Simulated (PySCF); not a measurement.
## 33S chemical shifts

Theoretical values (PySCF 2.14.0 with density-fitted response routines): geometry: GFN2-xTB, PBE0/pcSseg-1 with gauge-including orbitals. One averaged value for each set of equivalent atoms, gas phase, non-relativistic Hamiltonian, a single conformation.

Shieldings were converted by a linear fit to measured shifts: 33S: δ = 158.28 − 0.937σ (rms 33.3 ppm, 20 shifts vs sulfate, solution or neat liquid). Occasional misses reach two or three times the rms, and more in compound classes unlike the fitted ones.

Problem. Give the 33S shifts of `Clc1cccs1`, `C=C[Si]1(S)CC1`.

Solution. 
| compound | environment | δ (ppm) |
| --- | --- | --- |
| Clc1cccs1 | aromatic ring sulfur | -81 |
| C=C[Si]1(S)CC1 | sulfur bonded to Si, H | -578 |

Problem. Order these by 33S shift, lowest first.
A. Clc1ccsc1
B. O=CO[SiH]1SCCS1
C. C=C[Si]([SiH3])([SiH3])S[SiH3]
D. CS[Si@@H]1[SiH2]C[SiH2][SiH2]1

Solution. C (-606 ppm, sulfur bonded to 2 Si), D (-525 ppm, sulfur bonded to C, Si), B (-412 ppm, sulfur bonded to C, Si, in a 5-membered ring), A (-105 ppm, aromatic ring sulfur).

Time and hardware: 6 timed runs behind this (PBE0/pcSseg-1 NMR shielding; inputs of 9 to 19 atoms) took 11 to 73 s of wall time each (median 42 s), on one thread of various Arm Neoverse and Intel Xeon processors (where recorded). Some hosts were shared with other jobs.
